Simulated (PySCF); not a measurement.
A PySCF script (with the pyscf-properties extension) for the NMR shieldings of `InChI=1S/C2H2Cl3F3Ge/c3-1(4)2(5)9(6,7)8/h1-2H/t2-/m0/s1`, on a GFN2-xTB geometry:

```python
import basis_set_exchange as bse
import numpy as np
from pyscf import gto, dft
from pyscf.prop import nmr

atoms = """
F    -1.799951   -1.812298    0.677251
Ge   -1.381442   -0.179030    0.348668
F    -2.762069    0.436345   -0.483856
F    -1.530163    0.561252    1.899969
C     0.283168   -0.008751   -0.836299
Cl    0.539890   -1.538499   -1.667903
C     1.455873    0.330863    0.043959
Cl    1.179366    1.963092    0.677691
Cl    1.500306   -0.820419    1.385548
H     0.109017    0.763488   -1.586543
H     2.411430    0.306627   -0.484450
"""
names = dict.fromkeys(["F", "Ge", "C", "Cl", "H"], "pcSseg-1")
basis = {el: gto.basis.parse(bse.get_basis(n, elements=[el], fmt="nwchem")) for el, n in names.items()}
mol = gto.M(atom=atoms, basis=basis, charge=0, verbose=0)
mf = dft.RKS(mol, xc="PBE0")
mf.grids.level = 2
mf.grids.alignment = dft.numint.BLKSIZE   # the property module wants whole blocks of grid points
mf.conv_tol = 1e-9
mf.kernel()

calc = nmr.RKS(mf)   # GIAO
C = mf.mo_coeff
Co = C[:, mf.mo_occ > 0]
resp = mf.gen_response(singlet=True, hermi=2)
def vind(x):   # induced exchange potential for any number of trial vectors
    d = np.einsum("pi,xij,qj->xpq", C, 2 * x.reshape(-1, C.shape[1], Co.shape[1]), Co, optimize=True)
    return np.einsum("xpq,pi,qj->xij", resp(d - d.transpose(0, 2, 1)), C, Co, optimize=True).ravel()
mo1, _ = nmr.rhf.solve_mo1(calc, with_cphf=vind)
sigma = calc.kernel(mo1)
for i, s in enumerate(sigma):   # ppm
    print("%2d %-2s %9.2f" % (i, mol.atom_pure_symbol(i), np.trace(s) / 3))
```

**Question.** Give the expected output.

**Answer.** 
```
 0 F     319.80
 1 Ge   1421.03
 2 F     311.18
 3 F     299.32
 4 C     108.29
 5 Cl    771.52
 6 C     102.00
 7 Cl    641.47
 8 Cl    607.78
 9 H      26.92
10 H      26.00
```

These numbers come from an equivalent density-fitted implementation of the same equations, which agrees with the script to about 0.01 ppm for H and up to a few tenths of a ppm for heavy atoms, so last digits may differ.

Relativistic effects, spin–orbit coupling among them, are left out; they matter for Ge and for the light atoms bonded to it.

Size and cost of the density-fitted run: 208 basis functions, 90 s wall time on 1 thread of an Arm Neoverse N1, shared host; peak memory 0.93 GiB.
